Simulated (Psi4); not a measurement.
C4H9 (SMILES C[CH]CC), doublet, at a GFN2-xTB geometry.

Here is a job for Psi4.
```
memory 2 GB

molecule mol {
0 2
C     0.802279    1.764772   -0.156944
C     0.521419    0.400381    0.335212
C    -0.744908   -0.310536    0.053762
C    -0.534390   -1.811535   -0.166555
H     1.852789    1.873334   -0.433665
H    -1.484987   -2.307418   -0.349533
H     0.605066    2.521196    0.614694
H     0.182325    2.006382   -1.018695
H    -0.072423   -2.261597    0.709042
H     0.115524   -1.979906   -1.021981
H     1.210297   -0.044783    1.033545
H    -1.229456    0.127102   -0.823204
H    -1.445533   -0.192802    0.896945
}

set {
  basis sto-3g
  reference uks
}

energy('m11')
print_variables()
```

What does this run give for the dipole moment, <S^2>, nuclear repulsion energy, total energy?


```
Item                              Result
------------------------  --------------
dipole moment                     0.14 D
<S^2>                              0.753
nuclear repulsion energy     122.9153 Eh
total energy              -155.520574 Ha
```

These values belong to the state on which the SCF converged, which isn't shown to be the lowest.
